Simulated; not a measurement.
Species: In23P23H52 rod of 10 cages, charge 0, multiplicity 1, gas phase. Level: PBE-D3(BJ)/def2-SVP. def2 core potentials replace the inner electrons of In. 1 Ha = 27.2114 eV.

```csv
state (all at the geometry of the parent),total energy (Ha)
"parent, N electrons",-12250.40286
N − 1 electrons,-12250.19203
N + 1 electrons,-12250.49532
```

The Kohn–Sham HOMO–LUMO gap of the parent is 0.69 eV, and the atom farthest from the centroid lies 13.8 Å from it.

### Question
Work out the vertical ionisation energy, the vertical electron affinity and the fundamental gap. Read what the fundamental gap exceeds the Kohn–Sham gap by as a charging energy e²/C, and give C and the radius of a conducting sphere of that capacitance.

### Answer
IE = E(N − 1) − E(N) = 0.21083 Ha = 5.74 eV. EA = E(N) − E(N + 1) = 0.09246 Ha = 2.52 eV. Both are measured against an electron at rest far away. Fundamental gap IE − EA = 3.22 eV. The basis has no diffuse functions, which puts the anion too high, so the affinity is too small and the gap too large. Charging energy U = 3.22 − 0.69 = 2.53 eV. C = e²/U = 0.1602 aF·eV / 2.53 eV = 0.063 aF. A sphere has C = 4πε₀R, so R = 14.40 eV·Å / U = 5.7 Å, against 13.8 Å to the farthest nucleus. The reading is a model: it holds as far as a semilocal functional adds the electron as a classical charge, and a dielectric around the species lowers U.
